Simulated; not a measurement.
Reaction (ligand exchange at the Si–C bond): `C=C[SiH](F)F` + `[NH2][GeH3]` → `F[SiH](F)[NH][GeH3]` + `C=C`

Calculated with an electronic-structure code (gas phase, PBE0-D4/def2-TZVP geometries, no zero-point term in ΔE). CCSD(T)/CBS adds triple-zeta CCSD(T) − MP2 to the extrapolated MP2 energy (def2 sets, frozen cores). This one scheme is used for every species. DFT in def2-TZVPP. B3LYP here is the variant with VWN-RPA as its local correlation; programs differ in this. For Ge outer-core shells are correlated without core-valence functions, which leaves a few kJ/mol of doubt a bond. Scalar relativity is left out up to krypton. Each species was taken in one conformer, which may not be the lowest.

```
             level  ΔE (kJ/mol)  difference from CCSD(T)/CBS
         r2SCAN-D4        -77.6                          3.7
          B3LYP-D4        -79.8                          1.5
           ωB97X-V        -78.7                          2.6
            B2PLYP        -79.7                          1.6
               PBE        -68.8                         12.5
            r2SCAN        -77.2                          4.1
    MP2/def2-TZVPP        -82.0                         -0.7
SCS-MP2/def2-TZVPP        -82.3                         -1.0
    MP2/def2-QZVPP        -82.5                         -1.2
    CCSD/CBS(def2)        -82.8                         -1.5
       CCSD(T)/CBS        -81.3                            0
```

Largest T1 diagnostic among the species: 0.012.

In def2-TZVPP, CCSD(T) changes the Hartree–Fock value by +6.8 kJ/mol (the triples alone add +1.4 kJ/mol) and MP2 changes it by +5.9 kJ/mol. From PBE to PBE0 (25 % exact exchange), in def2-TZVPP and without D4, ΔE moves by −4.9 kJ/mol.

CCSD(T)/CBS has its own doubt, a few kJ/mol and more with outer-core shells, so smaller differences from it don't rank the levels.

Wall-clock times of runs on species here (6 to 10 atoms): PBE0-D4/def2-TZVPP single point (4 runs), 0.5 to 4.4 s each; r2SCAN-D4/def2-TZVPP single point (4 runs), 1.1 to 8 s each; wB97X-V/def2-TZVPP single point (4 runs), 1.5 to 13 s each; MP2/def2-QZVPP single point (3 runs), 9 to 32 s each; PBE0-D4/def2-TZVP relaxation (4 runs), 2.9 to 66 s each; CCSD(T)/def2-TZVPP single point (4 runs), 2.7 s to 3.7 min each. They ran on 2 to 4 threads of AMD EPYC 7R13 or Intel Xeon 6975P-C (where recorded). Some hosts were shared, and the program was a development build.
